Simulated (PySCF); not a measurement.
**Es⁺ (einsteinium, charge +1): HSE06 calculation**

Configuration: [Rn] 5f10 7s2, one real determinant (an excited configuration). All numbers are calculated (PySCF 2.14, the spin-free X2C one-electron Hamiltonian (Gaussian nucleus), in cc-pVDZ-X2C (9s8p6d4f1g, 100 functions)).

| Property | Result |
| --- | --- |
| Total energy | -33827.64 hartree |
| One-electron energy | -45769.38 hartree |
| Hartree (Coulomb) energy | 12500.69 hartree |
| Exchange-correlation energy | -558.95 hartree |
| ⟨S²⟩ | 6.0027 |
| ⟨L²⟩ | 34.009 |
| Sum of ⟨r⟩ | 55.33 bohr |
| Sum of ⟨r²⟩ | 76.22 bohr² |
| Traceless quadrupole moment −½Σ⟨3z² − r²⟩ along its main axis | 0.0580 e·bohr² |
| Langevin diamagnetic susceptibility | -60.4 ×10⁻⁶ cm³/mol |
| Time after the integrals | roughly 60 core-seconds |

| shell | electrons | mean orbital energy (hartree) | spread (hartree) | rms radius, mean of both spins (bohr) |
| --- | --- | --- | --- | --- |
| 1s α | 1 | -5086.76895 | 0 | 0.0136 |
| 1s β | 1 | -5086.76860 | 0 | 0.0136 |
| 2s α | 1 | -980.50435 | 0 | 0.0552 |
| 2s β | 1 | -980.50306 | 0 | 0.0552 |
| 2p α | 3 | -801.16454 | 0.00106 | 0.0531 |
| 2p β | 3 | -801.16318 | 0.00098 | 0.0531 |
| 3s α | 1 | -254.56017 | 0 | 0.141 |
| 3s β | 1 | -254.53503 | 0 | 0.141 |
| 3p α | 3 | -205.23314 | 0.00492 | 0.148 |
| 3p β | 3 | -205.20535 | 0.00335 | 0.148 |
| 3d α | 5 | -163.35492 | 0.00633 | 0.136 |
| 3d β | 5 | -163.32925 | 0.00268 | 0.136 |
| 4s α | 1 | -68.35985 | 0 | 0.302 |
| 4s β | 1 | -68.34392 | 0 | 0.302 |
| 4p α | 3 | -52.12211 | 0.00766 | 0.327 |
| 4p β | 3 | -52.10859 | 0.00693 | 0.327 |
| 4d α | 5 | -36.29155 | 0.01094 | 0.342 |
| 4d β | 5 | -36.27600 | 0.00838 | 0.342 |
| 4f α | 7 | -20.70918 | 0.01505 | 0.334 |
| 4f β | 7 | -20.67901 | 0.02731 | 0.334 |
| 5s α | 1 | -16.18652 | 0 | 0.614 |
| 5s β | 1 | -16.10345 | 0 | 0.614 |
| 5p α | 3 | -10.95605 | 0.01547 | 0.691 |
| 5p β | 3 | -10.84718 | 0.00882 | 0.691 |
| 5d α | 5 | -5.56984 | 0.02626 | 0.808 |
| 5d β | 5 | -5.42618 | 0.01089 | 0.808 |
| 6s α | 1 | -2.71346 | 0 | 1.35 |
| 6s β | 1 | -2.61760 | 0 | 1.35 |
| 6p α | 3 | -1.42088 | 0.00933 | 1.68 |
| 6p β | 3 | -1.35420 | 0.00460 | 1.68 |
| 5f α | 7 | -0.74796 | 0.03762 | 1.21 |
| 5f β | 3 | -0.66597 | 0.00689 | 1.21 |
| 7s α | 1 | -0.41760 | 0 | 3.67 |
| 7s β | 1 | -0.40984 | 0 | 3.67 |

⟨L²⟩ = 34.01 against 42 for a pure I term, so this real determinant mixes terms. Spin-orbit coupling, absent here, splits the open shell strongly.

Densities and radii are taken from the X2C orbitals without a picture-change correction, which distorts them close to the nucleus.
